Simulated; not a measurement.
Relaxation of RuCp(CO)2(eta1-allyl) (C₁₀H₁₀O₂Ru) with RKS PBE-D4/def2-SVP.

```sh
$ dft run in.yaml --threads 2 --pin off --events-out ev --progress --plain --max-ram 22528MiB --backend cuda --devices 0, --max-vram 18GiB
```

```yaml
crystal:
  periodic: [false, false, false]
  atoms:
    - {symbol: Ru, position_ang: [0.186970, 0.542740, 0.221670]}
    - {symbol: C, position_ang: [0.172140, 1.668140, 2.199550]}
    - {symbol: C, position_ang: [1.228070, 0.738700, 2.229880]}
    - {symbol: C, position_ang: [0.672690, -0.570990, 2.103200]}
    - {symbol: C, position_ang: [-0.736300, -0.435550, 2.053130]}
    - {symbol: C, position_ang: [-1.050110, 0.944030, 2.052030]}
    - {symbol: H, position_ang: [0.255310, 2.730200, 2.385360]}
    - {symbol: H, position_ang: [2.264530, 0.962860, 2.444510]}
    - {symbol: H, position_ang: [1.207560, -1.494340, 2.287740]}
    - {symbol: H, position_ang: [-1.451850, -1.245850, 2.113010]}
    - {symbol: H, position_ang: [-2.040280, 1.363210, 2.182580]}
    - {symbol: C, position_ang: [1.663490, 0.278170, -0.853440]}
    - {symbol: O, position_ang: [2.604180, 0.135620, -1.493690]}
    - {symbol: C, position_ang: [-0.424960, 1.853610, -0.923650]}
    - {symbol: O, position_ang: [-0.793440, 2.709470, -1.594110]}
    - {symbol: C, position_ang: [-0.849710, -0.927830, -0.954040]}
    - {symbol: C, position_ang: [-0.618370, -0.853560, -2.404630]}
    - {symbol: C, position_ang: [0.203590, -1.649500, -3.079710]}
    - {symbol: H, position_ang: [-1.914320, -0.779250, -0.732270]}
    - {symbol: H, position_ang: [-0.520480, -1.902720, -0.572310]}
    - {symbol: H, position_ang: [-1.175090, -0.088810, -2.936740]}
    - {symbol: H, position_ang: [0.765110, -2.427010, -2.587360]}
    - {symbol: H, position_ang: [0.351250, -1.551360, -4.140700]}
basis:
  gaussian: {orbitals: def2-SVP}
hamiltonian: {xc: pbe, dispersion: d4}
scf: {lower_state_search: "off"}
output: {orbitals: {seedname: orbitals}}
relax: {f_tol: 0.03, max_steps: 70}
```

It took 20 s on 2 threads of AMD EPYC 7R13 on a shared host and a share (18 GiB) of an NVIDIA H100 80GB HBM3, peak host memory 0.93 GiB.

Positions (Å) and forces (eV/Å) at steps 1, 2, 3, 4, 7, 8, 10, 11 of 11:

```xyz
23
step=1 energy=-17184.0647 eV
Ru    0.187    0.543    0.222   -0.016    0.000   -0.240
C     0.172    1.668    2.200    0.004    0.380    0.199
C     1.228    0.739    2.230    0.319    0.074    0.190
C     0.673   -0.571    2.103    0.143   -0.499    0.650
C    -0.736   -0.436    2.053   -0.181   -0.168    0.179
C    -1.050    0.944    2.052   -0.503    0.068    0.653
H     0.255    2.730    2.385    0.074    0.593   -0.154
H     2.265    0.963    2.445    0.573    0.145   -0.156
H     1.208   -1.494    2.288    0.283   -0.471   -0.256
H    -1.452   -1.246    2.113   -0.348   -0.408   -0.312
H    -2.040    1.363    2.183   -0.491    0.202   -0.282
C     1.663    0.278   -0.853   -1.230    0.235    0.968
O     2.604    0.136   -1.494    1.647   -0.273   -1.103
C    -0.425    1.854   -0.924    0.558   -1.150    1.028
O    -0.793    2.709   -1.594   -0.688    1.511   -1.217
C    -0.850   -0.928   -0.954    0.023    0.051    0.014
C    -0.618   -0.854   -2.405   -0.373    0.143    0.621
C     0.204   -1.649   -3.080    0.180   -0.204   -0.362
H    -1.914   -0.779   -0.732   -0.342    0.051    0.204
H    -0.520   -1.903   -0.572    0.090   -0.293    0.241
H    -1.175   -0.089   -2.937   -0.294    0.548   -0.399
H     0.765   -2.427   -2.587    0.470   -0.640    0.447
H     0.351   -1.551   -4.141    0.104    0.106   -0.913
23
step=2 energy=-17184.3340 eV
Ru    0.194    0.554    0.254    0.179    0.092   -0.147
C     0.157    1.680    2.244   -0.039    0.491   -0.002
C     1.227    0.748    2.274    0.486    0.039    0.017
C     0.670   -0.577    2.170    0.332   -0.594    0.003
C    -0.748   -0.450    2.076   -0.413   -0.444   -0.018
C    -1.072    0.938    2.117   -0.648    0.221   -0.041
H     0.249    2.778    2.288   -0.029   -0.204    0.049
H     2.300    0.994    2.345   -0.220   -0.059    0.051
H     1.236   -1.526    2.199   -0.135    0.249   -0.030
H    -1.471   -1.283    1.939    0.305    0.351    0.150
H    -2.090    1.368    2.086    0.276   -0.111   -0.002
C     1.718    0.310   -0.779   -0.233    0.014   -0.048
O     2.696    0.175   -1.398    0.107   -0.030    0.001
C    -0.410    1.891   -0.882    0.076   -0.212    0.020
O    -0.782    2.767   -1.555   -0.065    0.144   -0.067
C    -0.838   -0.947   -0.931   -0.042    0.061   -0.045
C    -0.653   -0.890   -2.401    0.130    0.205    0.309
C     0.152   -1.699   -3.116    0.043    0.033   -0.053
H    -1.898   -0.783   -0.658   -0.077   -0.016    0.018
H    -0.497   -1.917   -0.526    0.043   -0.087    0.056
H    -1.174   -0.068   -2.919   -0.114    0.038   -0.111
H     0.739   -2.489   -2.632    0.065   -0.201    0.106
H     0.293   -1.572   -4.194   -0.026    0.021   -0.218
23
step=3 energy=-17184.3497 eV
Ru    0.202    0.560    0.253    0.004   -0.020   -0.101
C     0.151    1.686    2.249   -0.008    0.150   -0.001
C     1.227    0.752    2.282    0.161    0.029   -0.003
C     0.675   -0.579    2.170    0.062   -0.140    0.044
C    -0.748   -0.450    2.086   -0.105   -0.118   -0.034
C    -1.080    0.940    2.114   -0.160    0.036    0.023
H     0.238    2.779    2.316   -0.007   -0.084    0.005
H     2.294    0.999    2.381   -0.090   -0.019    0.002
H     1.241   -1.521    2.190   -0.048    0.087    0.004
H    -1.465   -1.280    1.985    0.100    0.113    0.007
H    -2.093    1.365    2.076    0.093   -0.041    0.010
C     1.708    0.294   -0.799    0.046    0.055   -0.012
O     2.681    0.143   -1.424   -0.072   -0.015    0.068
C    -0.411    1.880   -0.900    0.035    0.046    0.000
O    -0.789    2.750   -1.581    0.002   -0.050    0.039
C    -0.830   -0.941   -0.925    0.096    0.077   -0.067
C    -0.605   -0.847   -2.388   -0.248   -0.200    0.004
C     0.179   -1.671   -3.116   -0.100   -0.159   -0.056
H    -1.900   -0.796   -0.669    0.025    0.008   -0.013
H    -0.481   -1.915   -0.526    0.007    0.001    0.004
H    -1.173   -0.054   -2.915    0.141    0.043    0.022
H     0.710   -2.520   -2.648    0.028    0.131   -0.005
H     0.271   -1.574   -4.210    0.038    0.072    0.059
23
step=4 energy=-17184.3606 eV
Ru    0.203    0.560    0.249    0.017   -0.008   -0.102
C     0.148    1.687    2.246   -0.007    0.030    0.002
C     1.227    0.754    2.281    0.034    0.010    0.008
C     0.677   -0.578    2.169   -0.007   -0.018    0.046
C    -0.747   -0.451    2.083    0.001    0.000    0.005
C    -1.082    0.939    2.110   -0.026   -0.018    0.036
H     0.233    2.777    2.322    0.003   -0.001   -0.008
H     2.290    1.002    2.388   -0.003    0.003   -0.009
H     1.242   -1.517    2.196    0.004   -0.002   -0.005
H    -1.460   -1.279    1.989    0.000   -0.003   -0.024
H    -2.093    1.360    2.077   -0.003    0.000   -0.006
C     1.713    0.297   -0.797   -0.022    0.036    0.013
O     2.688    0.145   -1.417   -0.003   -0.021    0.015
C    -0.405    1.882   -0.902    0.031    0.005    0.014
O    -0.783    2.752   -1.581   -0.009   -0.010    0.008
C    -0.829   -0.942   -0.928   -0.004    0.002   -0.036
C    -0.631   -0.868   -2.396   -0.025    0.026    0.046
C     0.150   -1.692   -3.126    0.092   -0.031   -0.038
H    -1.894   -0.789   -0.659    0.006   -0.009   -0.002
H    -0.480   -1.915   -0.524    0.000    0.002   -0.002
H    -1.163   -0.047   -2.915    0.034   -0.046    0.006
H     0.719   -2.514   -2.653   -0.069    0.051   -0.026
H     0.277   -1.564   -4.214   -0.042    0.002    0.060
23
step=7 energy=-17184.3634 eV
Ru    0.216    0.558    0.249   -0.021    0.006    0.042
C     0.128    1.692    2.243   -0.001   -0.033   -0.004
C     1.220    0.774    2.292   -0.023    0.004    0.000
C     0.688   -0.567    2.185   -0.013    0.027   -0.012
C    -0.737   -0.459    2.083    0.023    0.003   -0.001
C    -1.091    0.926    2.104    0.022    0.001   -0.017
H     0.199    2.784    2.309   -0.001    0.004    0.001
H     2.279    1.037    2.402    0.003    0.002    0.003
H     1.266   -1.498    2.215    0.002   -0.003    0.004
H    -1.436   -1.296    1.974   -0.003   -0.007    0.006
H    -2.108    1.334    2.056   -0.002    0.000    0.003
C     1.731    0.284   -0.780    0.015   -0.013   -0.013
O     2.714    0.116   -1.384   -0.004    0.000    0.002
C    -0.379    1.882   -0.903    0.002    0.002   -0.009
O    -0.754    2.755   -1.581    0.001    0.003    0.002
C    -0.817   -0.943   -0.926    0.002    0.000    0.012
C    -0.632   -0.859   -2.393    0.014   -0.014   -0.021
C     0.122   -1.691   -3.143   -0.028    0.010    0.018
H    -1.881   -0.794   -0.650   -0.002    0.001    0.002
H    -0.465   -1.918   -0.532    0.001    0.002   -0.001
H    -1.152   -0.027   -2.902   -0.008    0.016   -0.002
H     0.668   -2.535   -2.688    0.015   -0.014    0.005
H     0.223   -1.556   -4.230    0.006    0.003   -0.017
23
step=8 energy=-17184.3640 eV
Ru    0.223    0.554    0.252   -0.007    0.001    0.031
C     0.112    1.695    2.239    0.008   -0.032   -0.002
C     1.215    0.791    2.300   -0.018    0.011   -0.001
C     0.698   -0.556    2.197   -0.017    0.021   -0.010
C    -0.726   -0.466    2.085    0.018   -0.005   -0.006
C    -1.098    0.915    2.097    0.013    0.007   -0.012
H     0.169    2.789    2.301   -0.002    0.000   -0.002
H     2.270    1.068    2.417   -0.003    0.000    0.000
H     1.287   -1.480    2.236   -0.001    0.002    0.001
H    -1.415   -1.313    1.977    0.001   -0.001    0.005
H    -2.119    1.310    2.041    0.002   -0.003    0.003
C     1.739    0.263   -0.772    0.050   -0.017   -0.010
O     2.723    0.079   -1.369   -0.028    0.008    0.005
C    -0.357    1.880   -0.904   -0.009    0.007   -0.003
O    -0.727    2.755   -1.583    0.006    0.004   -0.003
C    -0.812   -0.940   -0.928   -0.014   -0.006    0.028
C    -0.636   -0.851   -2.395    0.018   -0.019   -0.044
C     0.101   -1.688   -3.156   -0.032    0.030    0.033
H    -1.874   -0.792   -0.644   -0.002   -0.001   -0.001
H    -0.460   -1.918   -0.540   -0.001    0.000   -0.002
H    -1.149   -0.010   -2.896   -0.009    0.012    0.004
H     0.640   -2.542   -2.712    0.014   -0.013    0.000
H     0.193   -1.545   -4.243    0.011   -0.006   -0.017
23
step=10 energy=-17184.3648 eV
Ru    0.236    0.546    0.255    0.011    0.003   -0.007
C     0.086    1.698    2.230    0.008   -0.012   -0.002
C     1.206    0.818    2.310   -0.002    0.008   -0.001
C     0.718   -0.540    2.211   -0.015    0.000    0.005
C    -0.707   -0.481    2.086    0.011    0.000   -0.002
C    -1.107    0.893    2.081    0.000    0.002    0.004
H     0.120    2.793    2.282   -0.002   -0.010   -0.002
H     2.254    1.117    2.436   -0.013   -0.003   -0.002
H     1.325   -1.452    2.263   -0.007    0.010   -0.003
H    -1.376   -1.343    1.981    0.007    0.008    0.000
H    -2.136    1.267    2.015    0.010   -0.006    0.001
C     1.753    0.225   -0.761    0.031   -0.012   -0.004
O     2.736    0.022   -1.354   -0.032    0.010    0.010
C    -0.316    1.880   -0.907   -0.014    0.000   -0.002
O    -0.667    2.761   -1.588    0.011   -0.005    0.004
C    -0.817   -0.937   -0.926   -0.005    0.000    0.000
C    -0.650   -0.838   -2.394   -0.001   -0.008   -0.017
C     0.074   -1.676   -3.166   -0.005    0.016    0.007
H    -1.876   -0.783   -0.634    0.004    0.001   -0.001
H    -0.468   -1.920   -0.548   -0.001    0.002    0.001
H    -1.161    0.012   -2.886    0.004   -0.009    0.008
H     0.612   -2.537   -2.732   -0.004    0.009   -0.004
H     0.161   -1.526   -4.253    0.004   -0.008    0.008
23
step=11 energy=-17184.3649 eV
Ru    0.237    0.543    0.255   -0.001    0.011   -0.027
C     0.083    1.697    2.228   -0.001   -0.002    0.001
C     1.206    0.821    2.310    0.002    0.000   -0.001
C     0.721   -0.538    2.214   -0.005   -0.002   -0.002
C    -0.703   -0.483    2.087    0.005    0.001    0.006
C    -1.108    0.889    2.080    0.002    0.000   -0.003
H     0.114    2.793    2.277   -0.001   -0.004    0.001
H     2.253    1.123    2.436   -0.005   -0.001    0.000
H     1.331   -1.448    2.267   -0.002    0.004    0.000
H    -1.370   -1.348    1.982    0.002    0.003    0.001
H    -2.137    1.260    2.014    0.004   -0.002   -0.001
C     1.752    0.217   -0.762    0.008    0.001    0.008
O     2.732    0.012   -1.358   -0.009    0.001    0.000
C    -0.310    1.878   -0.908    0.000    0.008    0.004
O    -0.655    2.760   -1.590    0.005   -0.008    0.004
C    -0.822   -0.934   -0.926   -0.003   -0.013    0.003
C    -0.655   -0.837   -2.395    0.005    0.009    0.009
C     0.075   -1.671   -3.165    0.004   -0.001   -0.007
H    -1.880   -0.777   -0.634    0.002    0.000    0.000
H    -0.475   -1.917   -0.548   -0.004   -0.001   -0.002
H    -1.170    0.011   -2.887   -0.001   -0.006    0.000
H     0.618   -2.527   -2.728   -0.005    0.005    0.000
H     0.165   -1.524   -4.252   -0.001   -0.001    0.005
```

In the def2 sets Ru takes a core potential; there is no spin–orbit coupling. The restricted singlet is unstable towards broken spin symmetry in Hartree–Fock (as tested in another run); at PBE-D4/def2-SVP this wasn't settled. The relaxation made no stability test and no search for a lower SCF solution.
